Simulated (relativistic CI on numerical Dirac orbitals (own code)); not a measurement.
## Energy levels of Np V

These numbers are calculated, not measured: Dirac-Coulomb-Breit CI, KLI orbitals optimised for each configuration, model QED (radiative potential, 1s self-energy scaled to tabulated hydrogen-like ionisation energies), valence Slater integrals scaled by 0.85, P86 correlation energy added to each configuration (own radial code, finite nucleus).

CI space (outside the closed core [Xe] 4f14 5d10 6s2): 5f3 6p6, 5f2 6p6 6d, 5f2 6p6 7s, 5f3 6p5 6d, 5f2 6p6 7p, 5f2 6p6 5g, 5f4 6p5, 5f2 6p6 7d, 5f2 6p6 8s, 5f2 6p6 6f, 5f 6p6 6d 6f, 5f2 6p6 8p, 5f 6p6 6d 7p, 5f3 6p5 7s, 5f2 6p6 7f, 5f2 6p6 8d, 5f2 6p6 9s, 5f 6p6 7s 7p, 5f2 6p6 9p, 5f 6p6 5g 7p, 5f 6p6 5g 6f, 5f 6p6 6f 7s, 5f 6p6 6d2, 6p6 6d3, 6p6 6d2 7s, 5f 6p5 6d3, 6p6 6d2 7p, 6p6 5g 6d2, 5f 6p6 6d 7s, 6p6 6d 7s2, 5f 6p5 6d2 7s, 6p6 6d 7s 7p, 6p6 5g 6d 7s. Double excitations out of closed p, d and f shells are left out; levels of such configurations are missing from the list, as are those of other unlisted configurations, and high levels can miss mixing partners.

The lowest level is 5f3 6p6 4I°_9/2, with 83 % of that term; Hund's rules for 5f3 6p6 give 4I° with J = 9/2, in agreement.

```
No.  Configuration  Term     J  E (cm⁻¹)   %  Next component (%)  Landé g  Lifetime (s)
  1        5f3 6p6   4I°   9/2       0.0  83              15 2H°    0.759              
  2        5f3 6p6   4I°  11/2    5405.2  94               5 2H°    0.971      1.68e-01
  3        5f3 6p6   4F°   3/2    9481.1  67              24 2D°    0.580              
  4        5f3 6p6   4I°  13/2   10180.7  93               5 2K°    1.098      2.10e-01
  5        5f3 6p6   2H°   9/2   12178.2  37              32 2G°    1.018      1.24e-01
  6        5f3 6p6   4F°   5/2   13090.3  79               9 2D°    1.005      7.59e-01
  7        5f3 6p6   4I°  15/2   14410.1  84              14 2K°    1.177      4.57e-01
  8        5f3 6p6   4F°   7/2   14861.5  54              38 2G°    1.089      1.06e+00
  9        5f3 6p6   4S°   3/2   14993.3  65              21 2P°    1.661      6.25e-01
 10        5f3 6p6   4G°   5/2   15403.9  81               9 4F°    0.641      1.27e+00
 11        5f3 6p6   4G°   7/2   17870.8  66              21 4F°    1.036      3.09e-01
 12        5f3 6p6   4F°   9/2   18963.5  61              26 2H°    1.186      1.30e-01
 13        5f3 6p6   2H°  11/2   19953.2  70              21 4G°    1.119      1.20e-01
 14        5f3 6p6   2K°  13/2   20712.5  89               6 4I°    0.948      8.47e-02
 15        5f3 6p6   2D°   3/2   21681.3  33              21 4S°    1.132      9.51e-02
 16        5f3 6p6   2G°   7/2   21869.8  52              24 4G°    0.991      1.10e-01
 17        5f3 6p6   4G°   9/2   22567.0  83              13 2H°    1.134      1.24e-01
 18        5f3 6p6   2P°   1/2   22955.9  56              42 4D°    0.378      1.75e-01
 19        5f3 6p6   2K°  15/2   24432.7  50              36 2L°    1.038      8.99e-02
 20        5f3 6p6   2D°   5/2   24619.2  43              42 4D°    1.226      1.88e-01
 21        5f3 6p6   2H°  11/2   25832.9  49              40 4G°    1.148      3.29e-01
 22        5f3 6p6   4D°   3/2   26394.0  46              34 2D°    1.100      1.93e-01
 23        5f3 6p6   2D°   5/2   26764.4  74              15 4D°    1.209      9.63e-02
 24        5f3 6p6   2G°   9/2   27915.4  50              24 2H°    1.113      6.65e-02
 25        5f3 6p6   2I°  11/2   28929.8  59              29 4G°    1.043      1.28e-01
 26        5f3 6p6   4D°   1/2   29619.9  55              42 2P°    0.284      2.00e-01
 27        5f3 6p6   2D°   3/2   31024.8  44              30 2P°    1.068      5.18e-02
 28        5f3 6p6   4D°   7/2   31345.6  91               5 2F°    1.410      2.09e-01
 29        5f3 6p6   2L°  15/2   32569.4  62              35 2K°    0.991      6.92e-02
 30        5f3 6p6   2I°  13/2   32746.7  94               5 2K°    1.070      1.65e-01
 31        5f3 6p6   2H°   9/2   32804.7  76              15 2G°    0.960      8.45e-02
 32        5f3 6p6   2L°  17/2   33991.1  99       1 5f4 6p5 2L°    1.058      1.95e-01
 33        5f3 6p6   2F°   5/2   34874.1  47              31 4D°    1.059      3.76e-02
 34        5f3 6p6   2D°   3/2   36435.1  60              19 2P°    0.989      5.04e-02
 35        5f3 6p6   2H°  11/2   37858.6  63              27 2I°    1.059      5.44e-02
 36        5f3 6p6   2F°   7/2   40980.2  87               4 4D°    1.144      4.54e-02
 37        5f3 6p6   2D°   5/2   41470.1  53              33 2F°    1.083      3.54e-02
 38        5f3 6p6   2G°   9/2   44675.7  90               6 2H°    1.099      9.25e-02
 39        5f3 6p6   2G°   7/2   45625.7  88               8 2F°    0.910      1.25e-01
 40        5f3 6p6   2F°   7/2   62258.8  89               6 2G°    1.131      1.77e-02
 41        5f3 6p6   2F°   5/2   63445.2  95       3 5f4 6p5 2F°    0.858      2.54e-02
 42     5f2 6p6 6d    4I   9/2   65881.6  58               35 2H    0.810      8.18e-09
 43     5f2 6p6 6d    4K  11/2   65958.1  66               26 2I    0.831      8.44e-08
 44     5f2 6p6 6d    4G   5/2   67699.3  49               39 2F    0.747      2.50e-08
 45     5f2 6p6 6d    4H   7/2   70453.1  61               24 2G    0.769      1.47e-08
 46     5f2 6p6 6d    2H   9/2   71986.0  58               25 4I    0.894      1.64e-08
 47     5f2 6p6 6d    4H   7/2   72183.9  75               18 2G    0.724      3.05e-09
 48     5f2 6p6 6d    4I  11/2   72391.3  39               35 2H    1.007      1.26e-08
 49     5f2 6p6 6d    2P   1/2   72613.6  56               25 4D    0.782      7.84e-09
 50     5f2 6p6 6d    4K  13/2   73509.7  88                9 2I    0.976      8.37e-08
 51     5f2 6p6 6d    4I  11/2   73747.5  49               18 2H    0.971      1.20e-08
 52     5f2 6p6 6d    4G   7/2   73948.2  67               16 2F    0.969      1.65e-08
 53     5f2 6p6 6d    4G   5/2   76180.5  37               24 2D    0.937      1.40e-08
 54     5f2 6p6 6d    4H   9/2   76387.7  73               15 4G    1.014      8.58e-09
 55     5f2 6p6 6d    4G   5/2   77038.2  52               22 2F    0.777      7.42e-09
 56     5f2 6p6 6d    4F   3/2   77220.9  55               21 2D    0.726      4.50e-09
 57     5f2 6p6 6d    4H   9/2   77320.0  61               11 2G    0.988      5.12e-09
 58     5f2 6p6 6d    4I  13/2   78429.9  79               15 2K    1.081      7.58e-09
 59     5f2 6p6 6d    4P   3/2   78466.4  35               27 4F    1.113      8.41e-09
 60     5f2 6p6 6d    4H   9/2   79028.7  35               20 2H    1.016      4.62e-09
 61     5f2 6p6 6d    2G   7/2   79466.5  28               25 4F    1.034      7.56e-09
 62     5f2 6p6 6d    4P   1/2   79684.3  67               17 4D    2.045      7.95e-09
 63     5f2 6p6 6d    4F   5/2   79716.6  24               22 4G    1.008      7.68e-09
 64     5f2 6p6 6d    4D   3/2   79837.0  46               21 2D    1.065      6.60e-09
 65     5f2 6p6 6d    2I  11/2   80371.9  30               26 4G    1.071      2.00e-08
 66     5f2 6p6 6d    4K  15/2   80544.2  92                3 4I    1.091      5.89e-08
 67     5f2 6p6 6d    4G   9/2   80701.0  57               22 2H    1.093      1.22e-08
 68     5f2 6p6 6d    2G   7/2   80952.1  33               26 4G    1.013      5.46e-09
 69     5f2 6p6 6d    4D   5/2   81322.8  21               18 4F    1.106      6.00e-09
 70     5f2 6p6 6d    2F   7/2   81347.5  36               29 4G    1.063      6.53e-09
```

Energies count from the lowest computed level; ° marks odd parity; lifetimes are radiative, by E1, M1, E2 decay to levels of this space only; some are left blank where a channel outside the calculation adds to the decay or the decay crosses a small, uncertain gap.

The mean weight of the leading LS term, summed over parents, in these 70 levels is 62 %, and that of the leading jj configuration (from the same eigenvectors) 68 %.

At this charge configurations can still be misplaced by up to about 7 % of their energy. Levels and lines within the n = 5 or 6 shells can be off by up to 10 % or somewhat more, and those that change n by about 2 %, since core polarisation is missing. Levels that differ in their count of f electrons can be misplaced by several ten thousand cm⁻¹, since the correlation energy of f electrons is missing or only estimated; rates across such gaps can be off by orders of magnitude.

Landé's interval rule says that E(J) − E(J−1) = AJ with one A. For the ground term the intervals give A = 982.8, 734.7, 563.9 cm⁻¹ for J = 11/2, 13/2, 15/2; the multiplet is regular.

LS names give the leading component of a level, which can be under half, so a name can repeat, a term be missing and a line seem to break the LS rules.

Cost: the calculation behind this took 24 s of wall time on one thread of Intel Xeon Platinum 8259CL (Skylake/Cascade Lake). The host was shared, so the time is rough.
